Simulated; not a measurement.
Method: scalar-relativistic Kohn-Sham, PBE, spin-unpolarised, spherical densities, finite nucleus; Fermi nuclear charge, rms radius of each element as measured or else 0.836 A^(1/3) + 0.57 fm; computed with a radial shooting solver on a logarithmic mesh with Libxc functionals. Response by self-consistent Sternheimer equations with the Hartree and adiabatic LDA kernel, the relativistic mass of each level held fixed and spin-orbit coupling left out. For heavy and open-shell atoms this level of theory can miss by tens of per cent. Estimate the static dipole polarisabilities of Ca ([Ar] 4s2) and Nb+ ([Kr] 4d4) and the C6 coefficients of the three pairs.

Answer. alpha = 152.4 and 31.35 bohr^3; C6 = 2066 (Ca-Ca), 580.5 (Ca-Nb+), 202.2 (Nb+-Nb+) hartree bohr^6.

Timing: of two timed runs behind this, the shorter took 0.61 s of wall time and the longer 0.99 s, on one thread (processor not recorded).
